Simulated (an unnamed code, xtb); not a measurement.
System: ZrF₂, net charge 0, triplet state. The spin state was set by rule; other spins were not relaxed. SMILES: [F][Zr][F]

Atoms: Zr1, F2, F3. Bonds: Zr1-F2, Zr1-F3.

Optimised bond lengths (Å) and angles (degrees) at several levels: GFN2-xTB with xtb; HF/def2-TZVP with the unnamed code; PBE0/def2-TZVP with the unnamed code.

| coordinate | GFN2-xTB | HF/def2-TZVP | PBE0/def2-TZVP |
|---|---|---|---|
| Zr1-F2 | 1.852 | 1.931 | 1.910 |
| F2-Zr1-F3 | 149.1 | 141.0 | 133.9 |
